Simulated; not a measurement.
(NMe2)2Ti(OSiH2)2O (C4H16N2O3Si2Ti), 28 atoms. Hardware: 2 threads of AMD EPYC 7R13 on a shared host and a share (18 GiB) of an NVIDIA H100 80GB HBM3.

The 6-31G sets use Cartesian d functions. Single mean-field runs in def2-TZVP are fitted with def2-universal-jkfit.

Problem. How many basis functions does each of these runs have, and roughly what does it cost? PBE0-D4/def2-TZVP, charge 0 singlet, energy, from earlier orbitals; PBE-D4/def2-SVP, charge 0 singlet, energy, from earlier orbitals; PBE with 15 % exact exchange/def2-SVP, charge 0 singlet, energy, from earlier orbitals; B3LYP-D4/def2-TZVP, charge 0 singlet, energy, from earlier orbitals; HF/def2-TZVP, charge 1 doublet at the geometry of the charge 0 singlet, energy, from earlier orbitals; PBE with 50 % exact exchange/def2-SVP, charge 0 singlet, energy, from earlier orbitals; PBE-D4/def2-TZVP, charge 0 singlet, energy and forces, from earlier orbitals; PBE with 35 % exact exchange/def2-SVP, charge 0 singlet, energy, from earlier orbitals; PBE0-D4/def2-TZVP, charge 0 triplet at the geometry of the charge 0 singlet, energy; r2SCAN-D4/def2-TZVP, charge 0 triplet at the geometry of the charge 0 singlet, energy, from earlier orbitals; B3LYP-D4/6-31G, charge 0 singlet, energy; PBE-D4/def2-SVP, charge 0 singlet, relaxation, 19 steps.

Solution. Other jobs shared the machine, so times can vary by a factor of up to 3.

```csv
run,functions,fitting or Cholesky vectors,wall time,peak host memory (GiB)
"PBE-D4/def2-SVP, charge 0 singlet, energy, from earlier orbitals",273,3105,1.9 s,0.94
"PBE with 50 % exact exchange/def2-SVP, charge 0 singlet, energy, from earlier orbitals",273,3453,2.3 s,0.99
"PBE0-D4/def2-TZVP, charge 0 singlet, energy, from earlier orbitals",494,1493,2.3 s,0.98
"PBE with 15 % exact exchange/def2-SVP, charge 0 singlet, energy, from earlier orbitals",273,3170,2.3 s,0.96
"B3LYP-D4/6-31G, charge 0 singlet, energy",168,2193,2.6 s,0.87
"PBE with 35 % exact exchange/def2-SVP, charge 0 singlet, energy, from earlier orbitals",273,3324,3 s,0.98
"PBE-D4/def2-TZVP, charge 0 singlet, energy and forces, from earlier orbitals",494,1493,3.1 s,1
"B3LYP-D4/def2-TZVP, charge 0 singlet, energy, from earlier orbitals",494,1493,3.1 s,0.97
"HF/def2-TZVP, charge 1 doublet at the geometry of the charge 0 singlet, energy, from earlier orbitals",494,1493,3.7 s,0.95
"r2SCAN-D4/def2-TZVP, charge 0 triplet at the geometry of the charge 0 singlet, energy, from earlier orbitals",494,1493,8 s,1.3
"PBE0-D4/def2-TZVP, charge 0 triplet at the geometry of the charge 0 singlet, energy",494,1493,9.6 s,1.2
"PBE-D4/def2-SVP, charge 0 singlet, relaxation, 19 steps",273,3105,57 s,0.95
```
